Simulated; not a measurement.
Reactions of H₇NOSi₂, SMILES `N[SiH2]O[SiH3]`.

Program: an electronic-structure code. Geometries: PBE0-D4/def2-TZVP. ΔE: electronic, gas phase. CCSD(T)/CBS adds triple-zeta CCSD(T) − MP2 to the extrapolated MP2 energy (def2 sets, frozen cores). This one scheme is used for every species. DFT in def2-TZVPP. For Br, Ge outer-core shells are correlated without core-valence functions, which leaves a few kJ/mol of doubt a bond. Scalar relativity is left out up to krypton. One conformer a species, not always the lowest.

| reaction | B2PLYP (eV) | r2SCAN-D4 (eV) | HF/CBS(def2) (eV) | CCSD(T)/CBS(def2) (eV) |
| --- | --- | --- | --- | --- |
| `N[SiH2]O[SiH3]` + `N[SiH](O)Cl` → `N[SiH2]O[SiH](N)Cl` + `O[SiH3]` | 0.04 | 0.00 | 0.07 | 0.00 |
| `N[SiH2]O[SiH3]` + `O=C[BH][GeH3]` → `O=C[SiH2]O[SiH3]` + `N[BH][GeH3]` | -0.71 | -0.66 | -0.73 | -0.73 |
| `N[SiH2]O[SiH3]` + `C#CNCN` → `NCN[SiH2]N` + `C#CO[SiH3]` | 1.17 | 1.16 | 1.29 | 1.15 |
| `N[SiH2]O[SiH3]` + PH₃ → `N[SiH2]P` + `O[SiH3]` | 1.20 | 1.10 | 1.43 | 1.15 |
| `N[SiH2]O[SiH3]` + CH₃SH → `CS[SiH2]O[SiH3]` + NH₃ | 0.02 | -0.08 | 0.18 | -0.06 |
| `N[SiH2]O[SiH3]` + CH₃OH → `CO[SiH2]N` + `O[SiH3]` | 0.17 | 0.16 | 0.26 | 0.18 |
| `N[SiH2]O[SiH3]` + CH₃OH → `CO[SiH2]O[SiH3]` + NH₃ | -0.49 | -0.50 | -0.51 | -0.50 |
| `N[SiH2]O[SiH3]` + `CB(N)S` → `N[SiH2]S` + `CB(N)O[SiH3]` | 0.09 | 0.05 | 0.11 | 0.07 |
| `N[SiH2]O[SiH3]` + H₂ → `[SiH3]O[SiH3]` + NH₃ | 0.46 | 0.53 | 0.35 | 0.49 |
| `N[SiH2]O[SiH3]` + `[F][Ge]([F])([F])[Br]` → `[SiH3]O[SiH2]Br` + `[NH2][Ge]([F])([F])[F]` | 0.07 | 0.07 | 0.04 | -0.01 |

Largest T1 diagnostic: 0.018, for `O=C[BH][GeH3]`.

Wall-clock times of runs on species here (2 to 14 atoms): PBE0-D4/def2-TZVPP single point (26 runs), 0.05 to 4.9 s each on 2 to 4 threads, plus one NVIDIA H100 GPU for one of the runs; PBE0-D4/def2-TZVP vibrational analysis (20 runs), 0.15 s to 3.3 min each on 2 to 4 threads, plus one NVIDIA H100 GPU for one of the runs. They ran on various AMD EPYC, Arm Neoverse and Intel Xeon processors (where recorded). Some hosts and some GPUs were shared, and the program was a development build.
